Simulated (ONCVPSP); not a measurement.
## Md: excitation energies, all-electron against ONCV

* Element: mendelevium (Md)
* Generator: ONCVPSP 4.0.1
* Type: optimised norm-conserving Vanderbilt (ONCV)
* Functional: PBEsol
* Relativity: scalar-relativistic
* Frozen core: [Xe] 4f14 5d10
* Valence charge: 23
* Reference configuration: 5f13 6s2 6p6 7s2
* Partial waves: 6s+7s: rc 1.95 bohr, ncon 4, nbas 8, qcut 6.8 1/bohr, 2 projectors; 6p: rc 2.50 bohr, ncon 4, nbas 8, qcut 5.2 1/bohr, 3 projectors, debl 1.7 Ha; d scattering state at 0.3 Ha: rc 3.22 bohr, ncon 4, nbas 7, qcut 4.2 1/bohr, 1 projector; 5f: rc 1.00 bohr, ncon 5, nbas 8, qcut 11.5 1/bohr, 2 projectors, debl 3.3 Ha
* Local potential: polynomial inside 0.80 bohr (lpopt 5, dvloc0 0 Ha)
* Core correction: Teter function, fcfact 5, rcfact 1.25

In the d channel the program set the typed energies aside and used 0.050 Ha.

Energies are relative to the spin-unpolarised reference configuration 5f13 6s2 6p6 7s2; without spin polarisation the order of configurations can differ from experiment. Not all tests gave a result: 1 of 4 tests not solved or not reliable.

| valence configuration | charge | ΔE all-electron (eV) | error AE − PS (meV) |
| --- | --- | --- | --- |
| 5f13 6s2 6p6 7s1 | +1 | 6.828 | -5.2 |
| 5f13 6s2 6p6 7s0 | +2 | 19.516 | -14 |
| 5f12 6s2 6p6 7s0 | +3 | 47.497 | +70 |

Note: ghosts flagged at negative energy: s at -737.1 eV, p at -236.1 eV, d at -165.6 eV; GHOST(+) flagged for s at 124.6 eV. A true bound ghost makes a file unfit for plane-wave use.

Time and hardware: the ONCVPSP run behind this took 6.8 s on one thread (processor not recorded).
